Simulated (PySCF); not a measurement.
1,2-dichlorocyclobutene (C4H4Cl2), SMILES ClC1=C(Cl)CC1. Atoms are numbered in the order given.

```xyz
10

Cl    -1.8672     0.0000    -0.9726
C     -0.6722     0.0000     0.2566
C      0.6722     0.0000     0.2566
Cl     1.8672     0.0000    -0.9726
C      0.7859     0.0000     1.7655
C     -0.7859     0.0000     1.7655
H      1.2475    -0.9002     2.2011
H      1.2475     0.9002     2.2011
H     -1.2475     0.9002     2.2011
H     -1.2475    -0.9002     2.2011
```
Charge 0, spin multiplicity 1.

The structure is a stationary point at B3LYP-D3(BJ)/def2-SVP.

Two levels are set side by side: PBE/pcSseg-1 (PySCF) and B3LYP/pcSseg-1 (PySCF). GIAO shifts against HCl (³⁵Cl), TMS (¹H), TMS (¹³C) at the same level; non-relativistic, no solvent, atoms listed together averaged. Without spin–orbit terms, shifts of atoms bonded to Cl or Br come out too high at both levels. Differences are taken from unrounded values.

```
quantity                          PBE
------------------------------  -----
δ(³⁵Cl) of Cl1, Cl4 (ppm)       258.2
δ(¹³C) of C2, C3 (ppm)          137.0
δ(¹³C) of C5, C6 (ppm)           40.1
δ(¹H) of H7, H8, H9, H10 (ppm)   2.89
```

Problem. These are the PBE values. What does B3LYP give? (Estimate from the structure and the level; the computed values follow.)

Solution. 
| quantity | B3LYP | PBE minus B3LYP |
|---|---|---|
| δ(³⁵Cl) of Cl1, Cl4 (ppm) | 237.3 | 20.9 |
| δ(¹³C) of C2, C3 (ppm) | 142.3 | -5.3 |
| δ(¹³C) of C5, C6 (ppm) | 39.2 | 0.9 |
| δ(¹H) of H7, H8, H9, H10 (ppm) | 2.85 | 0.04 |

Rough cost on one machine, each run with all the roots and properties that it gave: B3LYP against PBE within a factor of 2.
